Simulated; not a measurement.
Geometry optimisation, RKS PBE0-D4/STO-3G.

Input file:

```yaml
crystal:
  periodic: [false, false, false]
  atoms:
    - { symbol: C, position_ang: [-0.7238, 2.7022, -0.3651] }
    - { symbol: C, position_ang: [-0.5955, 1.5541, -0.4442] }
    - { symbol: C, position_ang: [-0.407, 0.1354, -0.5355] }
    - { symbol: C, position_ang: [-1.3232, -0.6637, -0.8099] }
    - { symbol: C, position_ang: [1.0071, -0.4254, -0.3141] }
    - { symbol: Al, position_ang: [1.1644, -1.2431, 1.5128] }
    - { symbol: H, position_ang: [-0.9039, 3.794, -0.3146] }
    - { symbol: H, position_ang: [-2.3532, -0.2608, -0.9802] }
    - { symbol: H, position_ang: [-1.25, -1.7288, -0.8325] }
    - { symbol: H, position_ang: [1.7624, 0.3967, -0.3227] }
    - { symbol: H, position_ang: [1.2437, -1.1655, -1.0586] }
    - { symbol: H, position_ang: [0.2411, -2.4791, 1.9208] }
    - { symbol: H, position_ang: [2.1583, -0.6509, 2.5585] }
basis:
  gaussian: { orbitals: STO-3G }
hamiltonian:
  xc: pbe0
  dispersion: d4
relax:
  f_tol: 0.02
  max_steps: 40
scf:
  lower_state_search: "off"
output:
  orbitals: {}
```

Launched with:

```bash
$ dft run input.yaml --threads 1 --pin off --max-ram 2048MiB --backend cpu --events-out ev --progress --plain --runs-dir out
```

Task: Where does it end, and by what steps?

Result: The run ended unconverged. Limits of this set-up: minimal basis. After 39 steps the energy has fallen by 1.165 eV; H7 moved furthest, 2.23 Å. The start is strongly strained (largest force component 9 eV/Å). Joined: C1–Al6, C2–Al6.

```tsv
step	energy less start (eV)	largest force component (eV/Å)	accepted
0	0.0000	8.627	yes
2	-0.9061	0.871	yes
4	-0.9613	0.216	yes
6	-0.9740	0.232	yes
8	-0.9828	0.200	yes
10	-0.9920	0.114	yes
12	-0.9964	0.217	yes
14	-1.0006	0.062	yes
16	-1.0006	0.124	no
18	-1.0023	0.052	yes
20	-1.0031	0.119	yes
22	-1.0053	0.071	yes
24	-1.0063	0.194	no
26	-1.0121	0.064	yes
28	-1.0257	0.384	yes
30	-1.0830	0.550	yes
32	-1.1319	0.414	yes
34	-1.1564	0.499	yes
36	-1.1635	0.050	yes
38	-1.1647	0.034	yes
39	-1.1648	0.035	yes
```

```xyz
13
Properties=species:S:1:pos:R:3
C -0.484 1.847 0.885
C -0.617 1.011 0.010
C -0.444 -0.213 -0.780
C -1.339 -0.638 -1.683
C 0.833 -0.890 -0.268
Al 1.074 0.021 1.435
H -0.484 2.682 1.571
H -2.247 -0.074 -1.919
H -1.188 -1.582 -2.216
H 1.652 -0.666 -0.968
H 0.699 -1.978 -0.261
H 0.321 -0.498 2.621
H 2.244 0.944 1.587
```

The run took 2.6 min on 1 thread of Arm Neoverse N1 (shared host), peak memory 0.1 GiB.
